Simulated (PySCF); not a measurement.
# Simulated characterisation data

[PySCF: GFN2-xTB geometry; PBE0/pcSseg-1 with gauge-including orbitals; non-relativistic Hamiltonian; a single conformation; fast rotation and ring inversion assumed for equivalent nuclei; no solvent]

References, each an isolated molecule treated in the same way: 1H (31.72 ppm), 13C (186.93 ppm) against TMS. Where no couplings were computed, multiplicities follow the n + 1 count of equivalent neighbours, and m marks all less simple cases (inequivalent or close neighbours, rings, F or P nearby). Shifts are as computed. Against solution values, carbons near 30 ppm lie about +3 ppm off and those near 130 ppm about +5 ppm. Of 1309 compounds with measured shifts, 239 miss one by over three times the rms of a fit or turn the order of signals round; such compounds aren't used in these exercises.

Compound 1 (C₅H₇NO₂Si). 1H NMR (500 MHz, computed): δ 7.93 (s, 1H), 5.65 (m, 1H), 5.39 (m, 1H), 2.93 (m, 1H), 1.62 (d, 3H). 13C{1H} NMR (computed): δ 167.9 (C), 155.3 (C), 141.9 (CH), 19.8 (CH), 18.2 (CH3). Structure: `C[C@@H]1[SiH2]Oc2conc21`.

Compound 2 (C₅H₇NO₂Si). 1H NMR (500 MHz, computed): δ 8.01 (s, 1H), 6.74 (t, 1H), 4.55 (m, 2H), 0.53 (t, 3H). 13C{1H} NMR (computed): δ 159.9, 138.4, 135.5, 117.8, -8.6. Structure: `O(/C(=C/[SiH2]C)C#N)C=O`.

Compound 3 (C₅H₇NO₂Si). 1H NMR (500 MHz, computed): δ 7.37 (d, 1H), 7.00 (d, 1H), 5.64 (t, 1H), 5.01 (m, 2H), 4.46 (s, 2H). 13C{1H} NMR (computed): δ 186.2 (C), 162.7 (C), 148.1 (CH2), 117.8 (CH), 66.8 (CH2). Structure: SMILES C1=C(N=C)[SiH2]C(=O)OC1.

Run times: 3 timed runs behind this (PBE0/pcSseg-1 NMR shielding; inputs of 16 atoms) took 30 to 63 s of wall time each, on one thread of Arm Neoverse N1 or Arm Neoverse V2. The hosts were shared with other jobs.
